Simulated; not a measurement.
Reactions of C$_{3}$H$_{4}$F$_{4}$O, SMILES `FCC(F)OC(F)F`.

Computed with an electronic-structure code on PBE0-D4/def2-TZVP structures; ΔE is electronic, products minus reactants. CBS: MP2 limit from def2 TZ/QZ plus the TZ coupled-cluster correction, frozen cores. This one scheme is used for every species, atoms too. DFT in def2-TZVPP. Open shells (•) are unrestricted, without spin–orbit coupling. Spin–orbit coupling would lower the free atoms: a little for C, F, O. def2 core potentials past Kr. For I, Sn outer-core shells are correlated without core-valence functions, so the limit isn't a true one: a few kJ/mol of doubt a bond, and 10 to 20 or more in all where bonds break to atoms. One conformer a species, not always the lowest.

| reaction | CCSD(T)/CBS(def2) (kcal/mol) |
| --- | --- |
| `FCC(F)OC(F)F` → `FCOC(F)F` + `[CH]F` | 91.1 |
| `FCC(F)OC(F)F` + `C[SiH2]N` → `C[SiH2]NCF` + `FCOC(F)F` | 3.1 |
| `FCC(F)OC(F)F` + `C[SiH2]O` → `C[SiH2]OC(F)F` + `OC(F)CF` | -2.6 |
| `FCC(F)OC(F)F` → `FCOC(F)C(F)F` | ? |
| `FCC(F)OC(F)F` + `[SH][SnH2][Cl]` → `FC[S][SnH2][Cl]` + `FCOC(F)F` | ? |
| `FCC(F)OC(F)F` → `OCC(F)(F)C(F)F` | -0.9 |
| `FCC(F)OC(F)F` → 3 C• + 4 F• + 4 H• + O• | 1151.0 |
| `FCC(F)OC(F)F` + H–F → `FC(F)OC(F)F` + `CF` | ? |
| `FCC(F)OC(F)F` + H₂ → `CC(F)OC(F)F` + H–F | -29.4 |
| `FCC(F)OC(F)F` + HI → `FCC(F)I` + `OC(F)F` | -2.7 |

Problem. Fill in the missing values. (Best estimate.)

Solution. The program gave: `FCC(F)OC(F)F` → `FCOC(F)C(F)F`: +4.4 kcal/mol; `FCC(F)OC(F)F` + `[SH][SnH2][Cl]` → `FC[S][SnH2][Cl]` + `FCOC(F)F`: +5.9 kcal/mol; `FCC(F)OC(F)F` + H–F → `FC(F)OC(F)F` + `CF`: +7.6 kcal/mol.

Largest T1 diagnostic: 0.018, for `[CH]F`.

Wall-clock times of runs on species here (2 to 13 atoms): PBE0-D4/def2-TZVPP single point (20 runs), 0.05 to 7 s each on 2 to 4 threads, plus one NVIDIA H100 GPU for 4 of the runs; PBE0-D4/def2-TZVP vibrational analysis (14 runs), 0.15 s to 2.3 min each on 2 to 4 threads, plus one NVIDIA H100 GPU for one of the runs. They ran on various AMD EPYC and Arm Neoverse processors (where recorded). Some hosts and some GPUs were shared, and the program was a development build.
